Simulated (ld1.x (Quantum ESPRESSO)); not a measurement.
**PW91 ultrasoft dataset for Ge (Z = 32), non-relativistic all-electron reference.**

* Element: Ge
* Generator: ld1.x (Quantum ESPRESSO) 7.5
* Type: ultrasoft
* Functional: PW91
* Relativity: non-relativistic
* Frozen core: [Ar]
* Valence charge: 14
* Reference configuration: 3d10 4s1.75 4p2.25
* Partial waves: 4s (bound): rcut 1.90, rcutus 2.05 bohr; 4s channel at 1.5 Ry: rcut 1.90, rcutus 2.05 bohr; 4p (bound): rcut 1.70, rcutus 1.80 bohr; 4p channel at 1.95 Ry: rcut 1.70, rcutus 1.80 bohr; 3d (bound): rcut 1.15, rcutus 1.35 bohr; 3d channel at -0.25 Ry: rcut 1.15, rcutus 1.35 bohr
* Local potential: all-electron potential smoothed inside 1.00 bohr (lloc = -2)
* Core correction: none
* Augmentation charge: PSQ, radius 1.25 bohr

All-electron outer shells of the reference configuration (PW91, non-relativistic, ld1.x):

| shell | level (eV) | outermost node (bohr) | outermost maximum (bohr) |
| --- | --- | --- | --- |
| 3p | -114.86 | 0.23 | 0.55 |
| 3d | -30.66 | – | 0.50 |
| 4s | -11.70 | 0.78 | 1.77 |
| 4p | -4.15 | 0.83 | 2.22 |

Calculated quality:

| Property | Result |
| --- | --- |
| Cutoffs needed | 60 Ry and 110 Ry (the cutoffs (Ry, on a coarse ladder) from which the occupation-weighted sum of valence levels, in a spherical-Bessel basis at the reference potential, stays within 10 and 1 mRy of its value at 400 Ry) |
| Ghost test | no extra level below or beside the all-electron valence levels (s, p, d, f tested) (spherical-Bessel basis up to 400 Ry, 20 bohr box) |
| Largest excitation error | +171 meV (all-electron minus pseudo) for 3d9 4s2 4p3, out of 7 test configurations |
| Lowest eigenvalue of the overlap operator | 0.19 (d channel) |
| Density cutoff estimated by the generator | 281 Ry |

Generation and tests took about 1.9 s on one core of a shared server CPU.
